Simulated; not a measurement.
A set of 12 reactions (group exchange), with CCSD(T)/CBS values in kJ/mol:

| reaction | ΔE |
| --- | --- |
| `C[CH2][GeH2][CH3]` + `O=CO` → `[CH3][GeH2][C](=O)O` + `CC` | -1.4 |
| `CCBS[SiH3]` + `O=CO` → `CCBC(=O)O` + `[SiH3]S` | 82.1 |
| `[CH3][GeH]([SH])[Cl]` + `CCI` → `[SH][GeH2][Cl]` + `CC(C)I` | 36.3 |
| `C#C[SiH2][Te]C` + `[AlH2][SiH3]` → `C[Te][AlH][SiH3]` + `C#C[SiH3]` | -71.8 |
| `C[S][GeH2][CH3]` + `C=COC` → `C=COCC` + `C[S][GeH3]` | 23.7 |
| `N[SiH](O)S` + `CCl` → `N[SiH](S)CCl` + H₂O | 102.5 |
| `O[SiH2][GeH2][SH]` + SiH₄ → `[SiH3][GeH2][SH]` + `O[SiH3]` | -6.0 |
| `N[SiH](N)O[SiH3]` + `CC=S` → `[SiH3]CC=S` + `N[SiH](N)O` | 104.0 |
| `C[O][Al]([OH])[O][SiH3]` + `C#COC` → `C#COC[SiH3]` + `C[O][Al]([OH])[OH]` | 129.3 |
| `F[SiH]1[SiH2]S1` + SiH₄ → `[SiH3][SiH]1[SiH2]S1` + H–F | 111.6 |
| `C[SiH](N)[SeH]` + `CSC` → `CSC[SeH]` + `C[SiH2]N` | 117.2 |
| `B/C=N/CN` + `FC#CS` → `BC#CF` + `NC/N=C/S` | -87.2 |

Calculated with an electronic-structure code (gas phase, PBE0-D4/def2-TZVP geometries, no zero-point term in ΔE). CCSD(T)/CBS is the MP2 limit (def2-TZVPP, def2-QZVPP) plus CCSD(T) − MP2 in def2-TZVPP, frozen cores. This one scheme is used for every species. Double bonds are as drawn, so ΔE can hold a change between cis and trans. DFT in def2-TZVPP. B3LYP here is the variant with VWN-RPA as its local correlation; programs differ in this. def2 core potentials past Kr. For Ge, I, Se, Te outer-core shells are correlated without core-valence functions, which leaves a few kJ/mol of doubt a bond. Scalar relativity is left out up to krypton. Each species was taken in one conformer, which may not be the lowest.

(1) Give the mean, mean absolute and largest difference (level minus CCSD(T)/CBS, kJ/mol) for: PBE-D4, r2SCAN-D4, B3LYP-D4, ωB97M-V, B2PLYP, PBE, B3LYP, MP2/def2-TZVPP, SCS-MP2/def2-TZVPP, CCSD/def2-TZVPP, SCS-MP2/def2-QZVPP, HF/CBS(def2), MP2/CBS(def2), CCSD/CBS(def2). (Estimate.)

The largest T1 diagnostic in the set is 0.016, for `O=CO` (customary mark 0.02).

CCSD(T)/CBS is a level of theory with its own doubt, and the functionals carry their triple-zeta basis error, so these figures describe this set and don't rank the functionals.

Results:

(1) Computed: 
```csv
level,mean,mean absolute,largest
PBE-D4,-6.0,6.7,-16.9
r2SCAN-D4,-1.2,3.5,-11.2
B3LYP-D4,0.1,3.1,6.3
ωB97M-V,0.6,2.8,11.4
B2PLYP,1.6,4.2,14.0
PBE,-5.3,5.5,-16.4
B3LYP,1.2,5.6,16.7
MP2/def2-TZVPP,1.4,2.7,8.1
SCS-MP2/def2-TZVPP,2.8,3.8,12.2
CCSD/def2-TZVPP,1.8,2.6,7.0
SCS-MP2/def2-QZVPP,2.8,3.6,11.7
HF/CBS(def2),9.2,13.0,36.7
MP2/CBS(def2),1.2,2.3,6.9
CCSD/CBS(def2),1.6,2.2,4.6
```

Wall times of runs on species here (2 to 14 atoms): PBE-D4/def2-TZVPP single point (46 runs), 0.2 to 5.5 s each on 2 to 4 threads, plus one NVIDIA H100 GPU for 2 of the runs; r2SCAN-D4/def2-TZVPP single point (46 runs), 0.45 to 12 s each on 2 to 4 threads, plus one NVIDIA H100 GPU for 2 of the runs; PBE0-D4/def2-TZVP relaxation (46 runs), 0.76 to 68 s each on 2 to 4 threads, plus one NVIDIA H100 GPU for 3 of the runs; CCSD(T)/def2-TZVPP single point (46 runs), 0.25 s to 15 min each on 2 to 4 threads, plus one NVIDIA H100 GPU for 3 of the runs. They ran on various AMD EPYC, Arm Neoverse and Intel Xeon processors (where recorded). Some hosts and some GPUs were shared with other jobs. The program was a development build.
